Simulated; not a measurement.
Program: an electronic-structure code. Geometries: PBE0-D4/def2-TZVP. ΔE: electronic, gas phase. CCSD(T)/CBS adds triple-zeta CCSD(T) − MP2 to the extrapolated MP2 energy (def2 sets, frozen cores). This one scheme is used for every species. DFT in def2-TZVPP. For Se outer-core shells are correlated without core-valence functions, which leaves a few kJ/mol of doubt a bond. Scalar relativity is left out up to krypton. One conformer a species, not always the lowest.

Consider the formal exchange of groups at the Se–C bond: `C[Se]CC=S` + `[BH2][AlH2]` → `C[Se][BH][AlH2]` + `CC=S`.

| level | ΔE (kJ/mol) | difference from CCSD(T)/CBS |
| --- | --- | --- |
| r2SCAN-D4 | -148.0 | -4.4 |
| PBE0-D4 | -146.7 | -3.1 |
| ωB97X-V | -140.4 | 3.2 |
| PBE | -150.3 | -6.7 |
| r2SCAN | -149.0 | -5.4 |
| MP2/def2-TZVPP | -140.2 | 3.4 |
| HF/def2-QZVPP | -136.3 | 7.3 |
| SCS-MP2/def2-QZVPP | -137.3 | 6.3 |
| HF/CBS(def2) | -136.2 | 7.4 |
| MP2/CBS(def2) | -140.3 | 3.3 |
| CCSD(T)/CBS | -143.6 | 0 |

Largest T1 diagnostic among the species: 0.016.

The D4 term adds +5.6 kJ/mol with B3LYP and +3.1 kJ/mol with PBE0; it sums over pairs of atoms, weighted by their polarisabilities, and B3LYP, whose exchange is more repulsive, gets the larger term. In def2-TZVPP, CCSD(T) changes the Hartree–Fock value by −6.7 kJ/mol (the triples alone add −1.3 kJ/mol) and MP2 changes it by −3.4 kJ/mol.

B3LYP here is the variant with VWN-RPA as its local correlation; programs differ in this.

CCSD(T)/CBS has its own doubt, a few kJ/mol and more with outer-core shells, so smaller differences from it don't rank the levels.

Wall-clock times of runs on species here (6 to 11 atoms): PBE0-D4/def2-TZVPP single point (4 runs), 0.65 to 4.8 s each on 2 to 4 threads; wB97X-V/def2-TZVPP single point (4 runs), 2 to 12 s each on 2 to 4 threads; CCSD(T)/def2-TZVPP single point (4 runs), 2.7 s to 5.9 min each on 2 to 4 threads; CCSD(T)/def2-QZVPP single point, 3.7 min on 2 threads. They ran on various Arm Neoverse and Intel Xeon processors. The hosts were shared with other jobs. The program was a development build.
